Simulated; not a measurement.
The same substitution along the group F, Cl, Br, I.

Gas-phase electronic energies from the program, PBE0-D4/def2-TZVP geometries. CCSD(T)/CBS adds triple-zeta CCSD(T) − MP2 to the extrapolated MP2 energy (def2 sets, frozen cores). This one scheme is used for every species. def2 core potentials past Kr. For Br, I outer-core shells are correlated without core-valence functions, which leaves a few kJ/mol of doubt a bond. Scalar relativity is left out up to krypton. Each species was taken in one conformer, which may not be the lowest.

| reaction | CCSD(T)/CBS(def2) (kcal/mol) |
| --- | --- |
| `CCCF` + `CC(C)(C)N` → `CCNC(C)(C)C` + `CF` | 12.6 |
| `CCCCl` + `CC(C)(C)N` → `CCNC(C)(C)C` + `CCl` | 11.3 |
| `CCCBr` + `CC(C)(C)N` → `CCNC(C)(C)C` + `CBr` | 11.3 |
| `CCCI` + `CC(C)(C)N` → `CCNC(C)(C)C` + `CI` | ? |

(1) Fill in the missing values. (An estimate is asked.)

Largest T1 diagnostic: 0.010, for `CCCF`.

Results:

(1) The program gave: `CCCI` + `CC(C)(C)N` → `CCNC(C)(C)C` + `CI`: +10.7 kcal/mol.

Wall-clock times of runs on species here: PBE0-D4/def2-TZVP vibrational analysis (7 runs), 7.5 s to 5.1 min each. They ran on 2 to 4 threads of Arm Neoverse V1 or Intel Xeon Platinum 8175M (where recorded). Some shared hosts; development build.
